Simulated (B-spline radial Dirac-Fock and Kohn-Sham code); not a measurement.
## Form factor and incoherent scattering function of Th⁶⁰⁺

System: thorium as Th⁶⁰⁺, configuration [Ar] 3d10 4s2.

Model: configuration-average Dirac-Fock orbitals. Program: a B-spline atomic structure program. f₀ is the Fourier transform of the spherical electron density, S the Waller-Hartree incoherent function, and s = sin θ/λ.

```csv
s (Å⁻¹),f₀,S
0,30.000,0.000
0.03,29.996,0.005
0.04,29.992,0.009
0.05,29.988,0.014
0.06,29.983,0.020
0.08,29.969,0.036
0.1,29.952,0.056
0.13,29.918,0.094
0.17,29.861,0.159
0.21,29.788,0.242
0.27,29.650,0.395
0.34,29.449,0.617
0.44,29.088,1.004
0.56,28.547,1.559
0.71,27.726,2.353
0.91,26.426,3.505
1.15,24.647,4.924
1.47,22.094,6.776
1.87,18.920,9.001
2.39,15.211,11.705
3.04,11.514,14.595
3.87,8.292,17.556
4.93,6.075,20.494
```

f₀ starts at the number of electrons, 30, and has fallen to half at s ≈ 2.43 Å⁻¹. The sum of ⟨r²⟩ over the electrons is 0.6577 bohr².

Values without a named source are computed, but for edge energies of neutral atoms, which are taken from tables.
